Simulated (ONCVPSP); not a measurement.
# How hard is this tin (Sn) ONCV potential?

ONCVPSP 4.0.1 input, shortened (lines: element, Z, core and valence counts, functional; n l f; lmax; l rc ep ncon nbas qcut; lloc lpopt rc5 dvloc0; l nproj debl; icmod fcfact rcfact), BLYP, scalar-relativistic:

```
  Sn 50.00    8    3  -106131      upf
    1    0    2.00
    2    0    2.00
    2    1    6.00
    3    0    2.00
    3    1    6.00
    3    2   10.00
    4    0    2.00
    4    1    6.00
    4    2   10.00
    5    0    1.00
    5    1    3.00
    2
    0    2.10    0.00    4    7    3.10
    1    2.60    0.00    4    7    2.90
    2    1.70    0.00    4    9   10.90
    4    5    1.30    4.00
    0    1    3.00
    1    2    1.80
    2    2    3.70
    4    0.60    0.00
```

Problem. For each optimised wave give the share of its norm inside rc, the residual kinetic energy above qcut (Ha) and the cutoffs (Ha) for errors of 10, 1, 0.1 and 0.01 mHa per electron.

Solution.

| wave | norm inside rc | residual KE | 10 mHa | 1 mHa | 0.1 mHa | 0.01 mHa |
| --- | --- | --- | --- | --- | --- | --- |
| 5s | 0.426 | 4.5e-03 | 4.0 | 11.3 | 24.7 | 29.3 |
| 5p | 0.382 | 1.1e-03 | 1.4 | 4.3 | 17.8 | 22.0 |
| p projector 2 | 0.153 | 2.1e-02 | 4.9 | 11.7 | 24.0 | 28.3 |
| 4d | 0.900 | 6.4e-09 | 30.1 | 37.3 | 43.1 | 48.1 |
| d projector 2 | 0.161 | 3.6e-08 | 29.7 | 37.9 | 44.6 | 50.0 |

The occupied waves need 37 Ha and 43 Ha for 1 and 0.1 mHa. Note: ghosts flagged at negative energy: s at -52.4 eV; GHOST(+) flagged for p at 84.2 eV. A true bound ghost makes a file unfit for plane-wave use. 1 of 4 tests not solved or not reliable.

Cost: the ONCVPSP run behind this took 5.4 s (wall time) on one thread (processor not recorded).
